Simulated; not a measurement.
Basis-set extrapolation for CH$_{4}$FO$_{2}$Si, SMILES `[CH2][Si](O)(O)F` radical (PBE0-D4/def2-TZVP geometry, frozen core, the Gaussian-basis code of the program). Multiplicity 2, UHF reference.

```
                      def2-TZVPP   def2-QZVPP
                 HF  -578.599076  -578.622789
    MP2 correlation    -0.981721    -1.065656
CCSD(T) correlation    -1.038995      not run
```

Energies in hartree. Use E(X) = E(∞) + A·exp(−7.88·√X) for Hartree–Fock and E(X) = E(∞) + B·X^(−2.97) for correlation, with X = 3 and 4, and add CCSD(T) minus MP2 of the smaller set to the MP2 limit.

What is the CCSD(T) energy at the basis-set limit?

HF limit: -578.622789 + (-0.023713) × 0.13774 = -578.62606. MP2 limit: -1.065656 + (-0.083935) × 0.74074 = -1.12783. Higher-order term: -1.038995 − (-0.981721) = -0.05727. Total: -579.81116 hartree, 4.71 eV below CCSD(T)/def2-TZVPP.

Wall times of runs on this molecule (9 atoms): PBE0-D4/def2-TZVPP single point, 3.4 s; CCSD(T)/def2-TZVPP single point, 14 min. They ran on 4 threads of Arm Neoverse V2. The hosts were shared, and the program was a development build.
